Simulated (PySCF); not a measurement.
Job file and geometry (Å, from GFN2-xTB, dihedral held) of a spin–spin coupling run on `FC(F)C[AsH2]`, C$_{2}$H$_{5}$AsF$_{2}$, B3LYP/pcJ-1 As:pcSseg-1 indirect spin-spin coupling, non-relativistic, gas phase (PySCF 2.14.0, density-fitted response routines); density fitting, a coarse starting grid and PySCF grid level 2 are the driver's defaults:

```
$ OMP_NUM_THREADS=1 python probes_run.py task.json out

{"job": {"kind": "j", "xc": "B3LYP", "basis": "pcJ-1"}, "charge": 0, "multiplicity": 1}
F     -2.169682     0.538896    -0.285771
C     -0.811164     0.585947    -0.210431
F     -0.535610     1.524240     0.728758
C     -0.242186    -0.752750     0.196607
As     1.608708    -1.044494    -0.449987
H     -0.448066     0.961575    -1.179995
H     -0.880527    -1.537736    -0.217505
H     -0.281984    -0.838118     1.284425
H      2.057483     0.356150    -0.154319
H      1.287820    -0.626484    -1.859348
```

Q: Write the output of this run.

A: 
```
coarse grid: 40656 points
cycle   1  E = -2514.4953583697  dE = -3.881e-01  |g| = 1.007e+00  |ddm| = 2.580e+00
cycle   2  E = -2514.4012245844  dE =  9.413e-02  |g| = 1.215e+00  |ddm| = 9.975e-01
cycle   3  E = -2514.5870349773  dE = -1.858e-01  |g| = 1.857e-01  |ddm| = 6.974e-01
cycle   4  E = -2514.5913696196  dE = -4.335e-03  |g| = 5.487e-02  |ddm| = 1.036e-01
cycle   5  E = -2514.5916961849  dE = -3.266e-04  |g| = 1.258e-02  |ddm| = 4.163e-02
cycle   6  E = -2514.5917374357  dE = -4.125e-05  |g| = 2.562e-03  |ddm| = 1.358e-02
cycle   7  E = -2514.5917387413  dE = -1.306e-06  |g| = 5.865e-04  |ddm| = 2.576e-03
final grid: 85560 points
cycle   8  E = -2514.5917806909  dE = -4.226e-08  |g| = 7.069e-04  |ddm| = 2.238e-03
cycle   9  E = -2514.5917806476  dE =  4.331e-08  |g| = 8.987e-04  |ddm| = 1.525e-03
cycle  10  E = -2514.5917807796  dE = -1.321e-07  |g| = 9.339e-05  |ddm| = 7.559e-04
cycle  11  E = -2514.5917807813  dE = -1.650e-09  |g| = 2.102e-05  |ddm| = 9.289e-05
cycle  12  E = -2514.5917807814  dE = -8.095e-11  |g| = 1.953e-06  |ddm| = 1.546e-05
converged SCF energy = -2514.5917807814

Indirect spin-spin couplings (Hz)
  i      j    bonds     total        FC       PSO       DSO        SD
  0 F    1 C    1   -306.947  -309.222   -12.902     1.072    14.105
  0 F    2 F    2    253.561    64.114   105.752    -0.453    84.149
  0 F    3 C    2     12.123    15.021    -3.637     0.113     0.627
  0 F    5 H    2     66.257    69.696     0.855    -0.623    -3.671
  0 F    6 H    3     16.018    15.616     0.320     0.775    -0.693
  0 F    7 H    3      0.160    -0.097     0.638    -0.406     0.024
  0 F    8 H    4     -1.545    -0.973     0.313    -0.925     0.040
  0 F    9 H    4      1.259     0.808     0.672    -0.172    -0.048
  1 C    2 F    1   -299.533  -300.538   -13.892     1.105    13.792
  1 C    3 C    1     44.080    45.225    -1.534     0.388         -
  1 C    5 H    1    191.943   191.405    -1.093     1.631         -
  1 C    6 H    2     -3.967    -4.082    -0.177     0.292         -
  1 C    7 H    2     -7.634    -7.711    -0.180     0.256         -
  1 C    8 H    3      6.426     6.259    -0.312     0.479         -
  1 C    9 H    3      6.321     6.219    -0.361     0.462         -
  2 F    3 C    2     25.921    27.953    -2.957     0.150     0.776
  2 F    5 H    2     62.819    65.225     1.752    -0.572    -3.586
  2 F    6 H    3     25.338    26.422     0.770    -1.718    -0.137
  2 F    7 H    3     23.833    24.498    -0.775     0.854    -0.744
  2 F    8 H    4      1.915     0.201     0.196     1.636    -0.118
  2 F    9 H    4      0.156    -0.335     1.214    -0.528    -0.194
  3 C    5 H    2      9.232     9.145    -0.040     0.128         -
  3 C    6 H    1    139.573   137.382     0.877     1.314         -
  3 C    7 H    1    144.921   142.843     0.751     1.327         -
  3 C    8 H    2     -2.216    -2.225     0.062    -0.053         -
  3 C    9 H    2     -1.849    -1.878     0.062    -0.033         -
  5 H    6 H    3      0.219    -0.159     1.008    -0.629         -
  5 H    7 H    3      8.591     8.388     2.558    -2.355         -
  5 H    8 H    4      0.814    -0.146    -1.083     2.043         -
  5 H    9 H    4      0.976    -0.606    -1.961     3.543         -
  6 H    7 H    2    -15.601   -16.723     2.172    -1.049         -
  6 H    8 H    3     14.157    15.790     1.691    -3.325         -
  6 H    9 H    3      2.777     2.650     0.023     0.104         -
  7 H    8 H    3      1.148     1.312     0.296    -0.460         -
  7 H    9 H    3     12.664    14.246     1.731    -3.313         -
  8 H    9 H    2    -13.817   -13.578     0.236    -0.475         -
```

The geometry is no minimum: GFN2-xTB, dihedral held.

Size and cost of the density-fitted run: 199 basis functions, 51 s wall time on 1 thread of an Arm Neoverse N1, shared host; peak memory 0.87 GiB.
